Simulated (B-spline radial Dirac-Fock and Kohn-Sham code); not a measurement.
# Conversion-electron coefficients: Np, 45.3 keV

Z = 93 (neptunium), transition energy 45.3 keV. The computed values come from an atomic code on a B-spline grid: a Dirac-Hartree-Slater potential of the neutral atom with a Latter tail (no hole, which puts coefficients of high multipoles low close above an edge), finite nucleus with surface currents. The K shell is not open to conversion at this energy. Subshells that would emit electrons below 1 keV are left out.

Input file task.json (cfg lists n, l and occupation; rrms is the nuclear radius in fm):

```json
{"items": [{
  "Z": 93,
  "q": 0,
  "cfg": [[1, 0, 2], [2, 0, 2], [2, 1, 6], [3, 0, 2], [3, 1, 6], [3, 2, 10], [4, 0, 2], [4, 1, 6], [4, 2, 10], [4, 3, 14], [5, 0, 2], [5, 1, 6], [5, 2, 10], [5, 3, 4], [6, 0, 2], [6, 1, 6], [6, 2, 1], [7, 0, 2]],
  "A": 237,
  "rrms": 5.7436,
  "do": "conversion",
  "gamma": [45.3],
  "edges": {"L1": 22427.0, "L2": 21600.0, "L3": 17610.0, "M1": 5739.0, "M2": 5366.0, "M3": 4435.0, "M4": 3849.0, "M5": 3664.0, "N1": 1501.0, "N2": 1328.0, "N3": 1085.0, "N4": 816.0, "N5": 771.0, "N6": 414.0, "N7": 403.0, "O1": 338.0, "O2": 274.0, "O3": 206.0, "O4": 109.0, "O5": 101.0}
}]}
```

Command: `python xray2_run.py task.json out`

```csv
subshell,electron energy (keV),E1,E2,E4,E5,M5
L1,22.87,0.227,8.74,4320,48800,1.83e+06
L2,23.70,0.265,250,253000,3.57e+06,148000
L3,27.69,0.290,215,216000,3.33e+06,8.26e+07
M1,39.56,0.0564,2.62,2770,50300,2.39e+06
M2,39.93,0.0538,67.2,131000,2.98e+06,202000
M3,40.86,0.0628,60.6,89000,1.80e+06,5.40e+07
M4,41.45,0.0112,0.962,82400,6.40e+06,1.04e+06
M5,41.64,0.0130,0.591,89100,5.90e+06,2.55e+07
total,,1.05,653,1.03e+06,3.14e+07,2.03e+08
```

Question: For a pure E2 transition, what fraction of decays emits a photon?

Answer: 1/(1 + α) = 0.00153 with the total α = 653; the total includes the outer subshells that are not listed.
